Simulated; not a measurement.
Reaction (substitution at a C–Si bond): `C=C[SiH](Cl)Br` + ethanol → `C=COCC` + `Cl[SiH2]Br`

Isolated molecules relaxed with PBE0-D4/def2-TZVP; ΔE leaves out vibrations. CBS: MP2 limit from def2 TZ/QZ plus the TZ coupled-cluster correction, frozen cores. Functionals use def2-TZVPP. B3LYP here is the variant with VWN-RPA as its local correlation; programs differ in this. For Br outer-core shells are correlated without core-valence functions, which leaves a few kJ/mol of doubt a bond. Scalar relativity is left out up to krypton. One conformer a species, not always the lowest.

CCSD(T)/CBS gives +53.2 kJ/mol.

Task: Another level gave +45.2 kJ/mol. Which?
A. CCSD/def2-TZVPP
B. B3LYP/def2-TZVPP
C. LDA (SPW92)/def2-TZVPP
D. B2PLYP/def2-TZVPP

Result: D. B2PLYP 45.2, CCSD/def2-TZVPP 50.2, LDA (SPW92) 28.3, B3LYP 41.0 kJ/mol.

Largest T1 diagnostic among the species: 0.012.

From BLYP to BHLYP (50 % exact exchange), in def2-TZVPP and without D4, ΔE moves by +4.3 kJ/mol. At CCSD(T), def2-SVP lies −19.6 kJ/mol from the extrapolated value and def2-TZVPP −3.4 kJ/mol. Leaving LDA and LC-ωPBE aside and taking each functional with its dispersion term where it has one, the values, not all of them listed here, spread over 6.9 kJ/mol, from CAM-B3LYP-D4 to PBE-QIDH. LDA lies −11.6 kJ/mol from PBE without D4.

CCSD(T)/CBS has its own doubt, a few kJ/mol and more with outer-core shells, so smaller differences from it don't rank the levels.

Wall-clock times of runs on species here (5 to 13 atoms): PBE0-D4/def2-TZVPP single point (4 runs), 2.1 to 4.1 s each; B3LYP-D4/def2-TZVPP single point (4 runs), 2.5 to 6.5 s each; PBE0-D4/def2-TZVP relaxation (4 runs), 13 to 37 s each; CCSD(T)/def2-TZVPP single point (4 runs), 11 s to 3.8 min each. They ran on 2 to 4 threads of Arm Neoverse V1 or Arm Neoverse V2 (where recorded). Some hosts were shared, and the program was a development build.
